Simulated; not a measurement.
Dispersion coefficients C6 (hartree bohr^6) between ground-configuration atoms and ions, from the Casimir-Polder integral (3/pi) of alpha_A(iw) alpha_B(iw). All-electron calculation, scalar-relativistic Kohn-Sham, LDA (Slater exchange, Perdew-Wang correlation), spin-polarised, spherical densities, finite nucleus; open shells are filled with parallel spins first (spin-orbit coupling, left out, can overturn this in heavy ions); Fermi nuclear charge, rms radius of each element as measured or else 0.836 A^(1/3) + 0.57 fm. Program: a radial shooting solver on a logarithmic mesh with Libxc functionals. Response by self-consistent Sternheimer equations with the Hartree and adiabatic LDA kernel, the relativistic mass of each level held fixed and spin-orbit coupling left out. For heavy and open-shell atoms this level of theory can miss by tens of per cent.

C6,Sm+,Pr2+,Ru,Sb,Mo+,Co
Sm+,662.8,,,,,
Pr2+,183.2,71.08,,,,
Ru,584.5,172.8,527.4,,,
Sb,565.2,175.6,519.3,519.0,,
Mo+,289.2,98.67,269.4,271.5,146.2,
Co,513.0,146.5,461.5,453.8,232.7,405.7

Static polarisabilities (bohr^3): Sm+ ([Xe] 4f6 6s1) 75.16, Pr2+ ([Xe] 4f3) 15.74, Ru ([Kr] 4d7 5s1) 56.37, Sb ([Kr] 4d10 5s2 5p3) 47.31, Mo+ ([Kr] 4d5) 22.34, Co ([Ar] 3d7 4s2) 49.20. The combination rule 2 Ca Cb / ((alpha_b/alpha_a) Ca + (alpha_a/alpha_b) Cb) gives 281.3 for Sm+-Mo+, against 289.2 from the integral.

Cost: 6 timed runs behind this needed 1.6 to 4.1 s of wall time each (median 3 s), on one thread (processor not recorded).
